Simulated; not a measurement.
Gas-phase electronic energies from the program, PBE0-D4/def2-TZVP geometries. CCSD(T)/CBS is the MP2 limit (def2-TZVPP, def2-QZVPP) plus CCSD(T) − MP2 in def2-TZVPP, frozen cores. DFT in def2-TZVPP. B3LYP here is the variant with VWN-RPA as its local correlation; programs differ in this. For Br, Ge outer-core shells are correlated without core-valence functions, which leaves a few kJ/mol of doubt a bond. Scalar relativity is left out up to krypton.

Reaction (ligand exchange at the Si–C bond): `[SiH3][C]1=[CH][GeH2]1` + HBr → `[SiH3]Br` + `[CH]1=[CH][GeH2]1`

**Question.** Is it downhill or uphill in electronic energy at CCSD(T)/CBS, and by how much? (Best estimate.)

**Answer.** The calculation gave: Downhill: ΔE = -0.69 eV.

**Question.** What do these levels give: PBE0-D4, ωB97M-V, B3LYP, SCS-MP2/def2-TZVPP, CCSD/def2-TZVPP, HF/CBS(def2)? (Estimate.)

**Answer.** The calculation gave: PBE0-D4 -0.69, ωB97M-V -0.72, B3LYP -0.71, SCS-MP2/def2-TZVPP -0.68, CCSD/def2-TZVPP -0.68, HF/CBS(def2) -0.83 eV.

Largest T1 diagnostic among the species: 0.013.

From PBE to PBE0 (25 % exact exchange), in def2-TZVPP and without D4, ΔE moves by −0.04 eV. The D4 term adds +0.05 eV with B3LYP and +0.03 eV with PBE0; it sums over pairs of atoms, weighted by their polarisabilities, and B3LYP, whose exchange is more repulsive, gets the larger term.

Wall-clock times of runs on species here (2 to 10 atoms): PBE0-D4/def2-TZVPP single point (4 runs), 0.5 to 2.9 s each; CCSD(T)/def2-QZVPP single point (2 runs), 6.5 to 89 s each. They ran on 2 to 4 threads of various AMD EPYC, Arm Neoverse and Intel Xeon processors. The hosts were shared with other jobs. The program was a development build.
